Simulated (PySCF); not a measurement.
This PySCF input asks for the NMR shieldings of SMILES [C@H](/C=C/C)(F)[BH2-][PH3+], C4H11BFP; the geometry comes from GFN2-xTB.

```python
import basis_set_exchange as bse
import numpy as np
from pyscf import gto, dft
from pyscf.prop import nmr

atoms = """
C    -2.787562    0.777326   -0.301067
C    -1.490622    0.042999   -0.390173
C    -0.885172   -0.535705    0.635210
C     0.429165   -1.228149    0.598230
F     0.815784   -1.433905   -0.759552
B     1.652776   -0.335524    1.269939
P     2.295548    0.526289   -0.327412
H    -3.177023    0.756001    0.713769
H    -2.656748    1.816960   -0.603416
H    -3.522834    0.330624   -0.970292
H    -1.055469   -0.014057   -1.380314
H    -1.318225   -0.492870    1.625721
H     0.333851   -2.234880    1.017717
H     1.289938    0.512779    2.019156
H     2.549737   -0.991271    1.695089
H     3.192873    1.579382   -0.226706
H     1.366274    1.138463   -1.138295
H     2.958949   -0.208147   -1.283540
"""
names = dict.fromkeys(["C", "F", "B", "P", "H"], "pcSseg-1")
basis = {el: gto.basis.parse(bse.get_basis(n, elements=[el], fmt="nwchem")) for el, n in names.items()}
mol = gto.M(atom=atoms, basis=basis, charge=0, verbose=0)
mf = dft.RKS(mol, xc="PBE0")
mf.grids.level = 2
mf.grids.alignment = dft.numint.BLKSIZE   # the property module wants whole blocks of grid points
mf.conv_tol = 1e-9
mf.kernel()

calc = nmr.RKS(mf)   # GIAO
C = mf.mo_coeff
Co = C[:, mf.mo_occ > 0]
resp = mf.gen_response(singlet=True, hermi=2)
def vind(x):   # induced exchange potential for any number of trial vectors
    d = np.einsum("pi,xij,qj->xpq", C, 2 * x.reshape(-1, C.shape[1], Co.shape[1]), Co, optimize=True)
    return np.einsum("xpq,pi,qj->xij", resp(d - d.transpose(0, 2, 1)), C, Co, optimize=True).ravel()
mo1, _ = nmr.rhf.solve_mo1(calc, with_cphf=vind)
sigma = calc.kernel(mo1)
for i, s in enumerate(sigma):   # ppm
    print("%2d %-2s %9.2f" % (i, mol.atom_pure_symbol(i), np.trace(s) / 3))
```

**Question.** Give the expected output.

**Answer.** 
```
 0 C     164.87
 1 C      65.90
 2 C      41.94
 3 C      89.43
 4 F     377.19
 5 B     138.35
 6 P     493.11
 7 H      29.96
 8 H      29.81
 9 H      29.74
10 H      26.16
11 H      25.77
12 H      26.14
13 H      30.37
14 H      29.55
15 H      28.50
16 H      27.87
17 H      28.09
```

These numbers come from an equivalent density-fitted implementation of the same equations, which agrees with the script to about 0.01 ppm for H and up to a few tenths of a ppm for heavy atoms, so last digits may differ.

Size and cost of the density-fitted run: 181 basis functions, 67 s wall time on 1 thread of an Arm Neoverse N1, shared host; peak memory 0.82 GiB.
